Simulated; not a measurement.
C3H9BO (`BOC(C)C`), 14 atoms. Total charge 0; spin multiplicity 1. All runs use 4 threads of a server CPU on a shared host. Correlated methods freeze the cores.

Task: How many basis functions does each run have, and how long does it take? RKS PBE0-D4/def2-QZVPP energy; direct RPA on PBE orbitals/def2-TZVPP energy; RKS PBE0-D4/def2-SVP energy; RKS PBE-QIDH (frozen core)/def2-TZVPP energy; RHF-CCSD(T)/def2-SVP energy; RKS PBE0-D4/def2-TZVP relaxation (6 steps); RKS r2SCAN-D4/def2-TZVPP energy and forces; RKS ωB97M-V/def2-QZVPP energy; RHF-MP2/def2-QZVPP energy; RKS ωB97M-V/def2-SVP energy; RKS ωB97M-V/def2-TZVPP energy and forces; RKS PBE-D4/def2-TZVPP energy and forces. (Estimate.)

Result: The calculation gave: Other jobs shared the machine, so times are rough.

```csv
level,job,functions,wall time,peak host memory (GiB)
RKS PBE0-D4/def2-SVP,energy,115,1.1 s,0.23
RKS PBE-D4/def2-TZVPP,energy and forces,281,2.3 s,0.35
RKS ωB97M-V/def2-SVP,energy,115,3.7 s,0.33
RKS r2SCAN-D4/def2-TZVPP,energy and forces,281,4.2 s,0.38
direct RPA on PBE orbitals/def2-TZVPP,energy,281,5.5 s,0.8
RKS PBE-QIDH (frozen core)/def2-TZVPP,energy,281,5.5 s,0.82
RHF-CCSD(T)/def2-SVP,energy,115,7 s,0.66
RKS PBE0-D4/def2-QZVPP,energy,555,7.5 s,1.9
RKS ωB97M-V/def2-TZVPP,energy and forces,281,11 s,1
RKS PBE0-D4/def2-TZVP,relaxation (6 steps),209,18 s,0.51
RKS ωB97M-V/def2-QZVPP,energy,555,18 s,2.4
RHF-MP2/def2-QZVPP,energy,555,31 s,4.5
```
